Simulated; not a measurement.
Results of a calculation; reference values are marked as such.
Species: Kr II. Configuration: [Ar] 3d10 4s2 4p5 (the NIST ground configuration).

Code: a radial shooting solver on a logarithmic mesh with Libxc functionals. Model: Dirac Kohn-Sham, PBEsol, spin-unpolarised, spherical densities, finite nucleus; open shells fill j = l - 1/2 first; Fermi nuclear charge, rms radius 4.1884 fm.

Energy parts (hartree):
part                       energy
total                 -2788.15277
kinetic                2862.97283
electron-nucleus      -6724.23002
Hartree                1167.52438
exchange-correlation    -94.41996

Orbitals (lengths in bohr, moments of r in powers of bohr; <r^-3> diverges for s and p1/2):
| orbital | occ. | eigenvalue (hartree) | <1/r> | <r> | <r^-3> | small-component weight |
|---|---|---|---|---|---|---|
| 1s1/2 | 2 | -520.1771 | 36.75 | 0.04151 | - | 1.71e-02 |
| 2s1/2 | 2 | -68.87199 | 8.223 | 0.1833 | - | 3.39e-03 |
| 2p1/2 | 2 | -62.29674 | 8.194 | 0.1574 | - | 3.39e-03 |
| 2p3/2 | 4 | -60.32073 | 7.909 | 0.1614 | 1427 | 3.30e-03 |
| 3s1/2 | 2 | -10.11476 | 2.712 | 0.5305 | - | 8.29e-04 |
| 3p1/2 | 2 | -7.79358 | 2.598 | 0.5337 | - | 7.78e-04 |
| 3p3/2 | 4 | -7.50261 | 2.530 | 0.5442 | 212.1 | 7.55e-04 |
| 3d3/2 | 4 | -3.45337 | 2.283 | 0.5533 | 27.62 | 6.37e-04 |
| 3d5/2 | 6 | -3.40546 | 2.265 | 0.5573 | 26.66 | 6.30e-04 |
| 4s1/2 | 2 | -1.24709 | 0.8693 | 1.538 | - | 1.37e-04 |
| 4p1/2 | 2 | -0.73512 | 0.7338 | 1.802 | - | 1.01e-04 |
| 4p3/2 | 3 | -0.70858 | 0.7170 | 1.839 | 19.39 | 9.71e-05 |

The highest occupied level is 4p3/2 at -19.282 eV. The density falls to 0.001 e/bohr^3 at r = 3.72 bohr.

Time and hardware: the run behind this needed 0.13 s of wall time on one thread (processor not recorded).
